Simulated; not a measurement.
C₆H₉Br₃FeN₃⁺, that is mer-FeBr3(NCMe)3 with one electron fewer: single points at one geometry.

```yaml
crystal:
  periodic: [false, false, false]
  atoms:
    - {symbol: Fe, position_ang: [0.845996, -0.003227, 0.000187]}
    - {symbol: Br, position_ang: [0.594674, -0.013047, 2.412789]}
    - {symbol: Br, position_ang: [0.655913, 0.008519, -2.416112]}
    - {symbol: Br, position_ang: [3.221433, -0.011904, 0.032116]}
    - {symbol: N, position_ang: [-1.090925, 0.003708, -0.018897]}
    - {symbol: C, position_ang: [-2.256806, 0.008056, -0.019642]}
    - {symbol: C, position_ang: [-3.707356, 0.014250, -0.008504]}
    - {symbol: H, position_ang: [-4.082703, 0.051070, 1.034287]}
    - {symbol: H, position_ang: [-4.100919, -0.900698, -0.495293]}
    - {symbol: H, position_ang: [-4.094076, 0.896784, -0.556764]}
    - {symbol: N, position_ang: [0.918585, 1.853712, 0.010321]}
    - {symbol: C, position_ang: [1.037477, 3.013984, 0.018814]}
    - {symbol: C, position_ang: [1.239420, 4.450756, 0.030818]}
    - {symbol: H, position_ang: [2.325512, 4.674582, 0.071981]}
    - {symbol: H, position_ang: [0.754516, 4.906937, 0.917427]}
    - {symbol: H, position_ang: [0.821706, 4.912075, -0.886777]}
    - {symbol: N, position_ang: [0.905114, -1.860609, -0.008321]}
    - {symbol: C, position_ang: [1.015130, -3.021766, -0.014834]}
    - {symbol: C, position_ang: [1.205727, -4.460093, -0.024074]}
    - {symbol: H, position_ang: [2.289469, -4.693372, 0.025673]}
    - {symbol: H, position_ang: [0.795031, -4.902406, -0.954190]}
    - {symbol: H, position_ang: [0.707070, -4.927322, 0.848974]}
basis:
  gaussian: {orbitals: def2-TZVP, fitting: {mean_field: def2-universal-jkfit}}
total_charge: 1
magnetization: {spin_polarized: true, initial_magnetization: 2}
hamiltonian: {xc: pbe0, dispersion: d4}
scf: {omitted_lower_state_checks: [starts]}
output: {orbitals: {seedname: orbitals}}
```

The file start.molden holds the orbitals of an earlier run on this structure, at another level or in another basis.

```sh
$ dft run in.yaml --threads 2 --pin off --events-out ev --progress --plain --max-ram 22528MiB --backend cuda --devices 0, --max-vram 18GiB
```

Shortened log:

```
Functional definition: PBE0
1905 factors; integrals over basis functions are off by at most 4.3e-1 eV
mean field evaluation 1: about -255201.2741 eV, gradient 2.0e2 eV
mean field evaluation 2: about -253885.9574 eV, gradient 5.0e2 eV
mean field evaluation 4: about -255217.5999 eV, gradient 2.1e2 eV
mean field evaluation 8: about -255316.2767 eV, gradient 3.7e1 eV
mean field evaluation 16: about -255320.7402 eV, gradient 6.8e-1 eV
mean field evaluation 32: about -255321.2078 eV, gradient 2.5e-1 eV
mean field -255321.20896660 eV, -9382.8813665915 hartree, gradient 4.6e-6 eV, S^2 2.202824; 0 other end points of the search recorded, 0 dependent functions left out
reference -255321.20901855 eV, -9382.8813685006 hartree; 99, 97 occupied and 423, 425 virtual orbitals, 1905 factors
Total energy: -255321.96986535 eV, -9382.9093291045 hartree
Checks for a lower state left out: starts
```

Run time 12 s (2 threads of AMD EPYC 7R13 on a shared host and a share (18 GiB) of an NVIDIA H100 80GB HBM3), peak host memory 1.2 GiB.

First input, but with `gaussian: {orbitals: def2-TZVP, fitting: {mean_field: def2-universal-jkfit}, initial_orbitals: start.molden}`, `hamiltonian: {xc: r2scan, dispersion: d4}` (abridged; 12 s):

```
Functional definition: r2SCAN
mean field evaluation 16: about -255358.1459 eV, gradient 5.4e-6 eV
mean field -255358.14587831 eV, -9384.2387730598 hartree, gradient 3.3e-6 eV, S^2 2.053348
Total energy: -255358.38516561 eV, -9384.2475667059 hartree
Checks for a lower state left out: starts
```

The first input with `gaussian: {orbitals: def2-TZVP, fitting: {mean_field: def2-universal-jkfit}, initial_orbitals: start.molden}`, `hamiltonian: {xc: pbe, dispersion: d4}` (abridged; 5.5 s):

```
Functional definition: PBE
mean field evaluation 16: about -255315.0285 eV, gradient 2.6e-6 eV
mean field -255315.02854780 eV, -9382.6542403896 hartree, gradient 2.6e-6 eV, S^2 2.027719
Total energy: -255315.89473540 eV, -9382.6860721970 hartree
Checks for a lower state left out: starts
```

Geometry: PBE-D4/def2-SVP, that of the neutral doublet.

Single mean-field runs in def2-TZVP are fitted with def2-universal-jkfit. At PBE0-D4/def2-TZVP the charge 1 triplet is spin-contaminated (final ⟨S²⟩ up to 2.20, 2.00 for a pure state).
